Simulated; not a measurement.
A set of 12 reactions (ligand exchange), with CCSD(T)/CBS values in kJ/mol:

```
                                                                            reaction      ΔE
                                                   `CCB(N)O` + NH₃ → `NB(N)O` + `CC`   -81.6
                                  `S[SiH2][SnH3]` + CH₃SH → `C[S][SnH3]` + `[SiH3]S`   -28.7
                                    `[F][GaH][SiH3]` + H₂S → `[SiH3][GaH][SH]` + H–F   -13.2
                                                     `NB(N)N` + H–F → `NB(N)F` + NH₃   -65.1
                                  `O[SiH](F)[SiH2]I` + H₂S → `O[SiH](F)[SiH2]S` + HI    34.8
                                      `N[Si](F)(Cl)Cl` + H–F → `N[Si](F)(F)Cl` + HCl   -49.8
`N[SiH](N)[Ga]([F])[Cl]` + `O=C/C=C\O` → `[F][Ga-]1([Cl])[O]C=CC=[O+]1` + `N[SiH2]N`  -132.2
        `C/C=C(\O)[SiH3]` + `[OH][Al]([F])[F]` → `[F][Al]([F])[O][SiH3]` + `C/C=C/O`  -112.9
                                     `CO[SiH](C)N` + H₂Te → `C[SiH](N)[TeH]` + CH₃OH    42.2
                             `S=[CH][SbH2]` + `N[SiH3]` → `[SiH3][NH][SbH2]` + `C=S`    -7.0
                                                   `CCB(F)S` + H₂S → `FB(S)S` + `CC`   -55.9
              `B[SiH]1BS1` + `O[SiH]([SiH3])Cl` → `BO[SiH]([SiH3])Cl` + `B1[SiH2]S1`  -136.0
```

Computed with an electronic-structure code on PBE0-D4/def2-TZVP structures; ΔE is electronic, products minus reactants. CCSD(T)/CBS adds triple-zeta CCSD(T) − MP2 to the extrapolated MP2 energy (def2 sets, frozen cores). This one scheme is used for every species. Double bonds are as drawn, so ΔE can hold a change between cis and trans. Functionals use def2-TZVPP. B3LYP here is the variant with VWN-RPA as its local correlation; programs differ in this. Elements past krypton have def2 core potentials. For Ga, I, Sb, Sn, Te outer-core shells are correlated without core-valence functions, which leaves a few kJ/mol of doubt a bond. Scalar relativity is left out up to krypton. One conformer a species, not always the lowest.

(1) Give the mean, mean absolute and largest difference (level minus CCSD(T)/CBS, kJ/mol) for: PBE-D4, PBE0-D4, B3LYP-D4, ωB97X-V, PBE, r2SCAN, MP2/def2-TZVPP, SCS-MP2/def2-TZVPP, CCSD/def2-TZVPP, CCSD(T)/def2-TZVPP, MP2/def2-QZVPP, SCS-MP2/def2-QZVPP, MP2/CBS(def2), CCSD/CBS(def2). (An estimate is asked.)

The largest T1 diagnostic in the set is 0.020, for `B[SiH]1BS1` (customary mark 0.02).

CCSD(T)/CBS is a level of theory with its own doubt, and the functionals carry their triple-zeta basis error, so these figures describe this set and don't rank the functionals.

Answers

(1) The program gave:
| level | mean | mean absolute | largest |
| --- | --- | --- | --- |
| PBE-D4 | 6.8 | 11.1 | 41.5 |
| PBE0-D4 | 2.8 | 6.2 | 18.2 |
| B3LYP-D4 | 0.5 | 4.9 | 11.5 |
| ωB97X-V | -0.2 | 4.2 | 15.5 |
| PBE | 6.4 | 11.4 | 44.9 |
| r2SCAN | 0.6 | 6.1 | -10.5 |
| MP2/def2-TZVPP | -1.9 | 3.0 | -11.9 |
| SCS-MP2/def2-TZVPP | -3.5 | 6.3 | -17.6 |
| CCSD/def2-TZVPP | -2.6 | 6.4 | -17.2 |
| CCSD(T)/def2-TZVPP | -1.4 | 4.1 | -12.2 |
| MP2/def2-QZVPP | -1.2 | 3.3 | -5.8 |
| SCS-MP2/def2-QZVPP | -2.8 | 4.7 | -11.7 |
| MP2/CBS(def2) | -0.6 | 4.0 | -7.5 |
| CCSD/CBS(def2) | -1.2 | 2.5 | -5.5 |

Wall times of runs on species here (2 to 14 atoms): PBE-D4/def2-TZVPP single point (42 runs), 0.2 to 15 s each on 2 to 4 threads, plus one NVIDIA H100 GPU for 3 of the runs; B3LYP-D4/def2-TZVPP single point (42 runs), 0.25 to 12 s each on 2 to 4 threads, plus one NVIDIA H100 GPU for 3 of the runs; wB97X-V/def2-TZVPP single point (42 runs), 0.4 to 51 s each on 2 to 4 threads, plus one NVIDIA H100 GPU for 3 of the runs; MP2/def2-QZVPP single point (28 runs), 3.8 to 32 s each on 2 to 4 threads, plus one NVIDIA H100 GPU for 3 of the runs; PBE0-D4/def2-TZVP relaxation (42 runs), 0.6 s to 1.7 min each on 2 to 4 threads, plus one NVIDIA H100 GPU for 3 of the runs; PBE0-D4/def2-TZVP vibrational analysis (35 runs), 1.2 s to 6.1 min each on 2 to 4 threads, plus one NVIDIA H100 GPU for 2 of the runs. They ran on various AMD EPYC, Arm Neoverse and Intel Xeon processors (where recorded). Some hosts and some GPUs were shared with other jobs. The program was a development build.
